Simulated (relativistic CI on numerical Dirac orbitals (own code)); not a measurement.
# No²³⁺: q coefficients and field-shift factors

These numbers are calculated, not measured: Dirac-Coulomb-Breit CI, orbitals from a KLI potential per configuration, derivatives by finite differences, unscaled Slater integrals, QED left out (own radial code, finite nucleus).

Configuration list (outside the closed core [Xe] 4f14): 5d¹⁰6s, 5d¹⁰5f, 5d¹⁰6p, 5d¹⁰6d, 5d⁹6s5f, 5d¹⁰6f, 5d⁹5f², 5d⁹6s². Levels of other configurations are missing.

With x = (α/α₀)² − 1 an excitation energy changes as ω = ω₀ + qx; K = 2q/ω₀ is the relative enhancement. Terms are leading LS components, so labels can repeat. The field-shift factor is F = δν/δ⟨r²⟩ for the transition from the lowest level.

Lowest level 5d¹⁰6s ²S1/2.

```
          Level  ω₀ (cm⁻¹)  q (cm⁻¹)         K  F (GHz/fm²)
  5d¹⁰5f ²F°5/2      67571    761100      22.5        -3480
  5d¹⁰5f ²F°7/2      99894    788000      15.8        -3470
  5d¹⁰6p ²P°1/2     296690     84640     0.571        -2860
  5d¹⁰6p ²P°3/2     632709    605500      1.91        -3370
   5d¹⁰6d ²D3/2    1090664    628800      1.15        -3370
   5d¹⁰6d ²D5/2    1147767    671500      1.17        -3280
 5d⁹6s5f ⁴P°1/2    1206746    -17790   -0.0295          141
   5d⁹6s² ²D5/2    1216411   -755700     -1.24         3510
 5d⁹6s5f ⁴P°3/2    1221363    -12920   -0.0212          142
 5d⁹6s5f ²P°1/2    1234565     -4593  -0.00744         83.6
 5d⁹6s5f ⁴D°5/2    1245315    -12470     -0.02          147
5d⁹6s5f ⁴H°11/2    1247284    -16570   -0.0266          139
 5d⁹6s5f ²H°9/2    1250795    -14100   -0.0225          123
 5d⁹6s5f ²D°3/2    1255776     -8880   -0.0141          105
 5d⁹6s5f ⁴F°7/2    1260666    -17800   -0.0282          148
5d⁹6s5f ⁴H°13/2    1264410      6611    0.0105          161
 5d⁹6s5f ⁴F°5/2    1268560     -5313  -0.00838          126
 5d⁹6s5f ⁴G°9/2    1269119    -14730   -0.0232          131
   5d⁹5f² ⁴F3/2    1273113    754000      1.18        -3360
 5d⁹6s5f ²G°7/2    1273748     -9605   -0.0151          114
   5d⁹5f² ⁴F5/2    1274459    750000      1.18        -3360
 5d⁹6s5f ²D°3/2    1280613     15280    0.0239          123
 5d⁹6s5f ²D°5/2    1280727      5241   0.00818          113
```

At this charge transitions that keep the count of f electrons are usually good to a few per cent. Levels that differ in their count of f electrons can be misplaced by several ten thousand cm⁻¹, since the correlation energy of f electrons is missing or only estimated; rates across such gaps can be off by orders of magnitude.
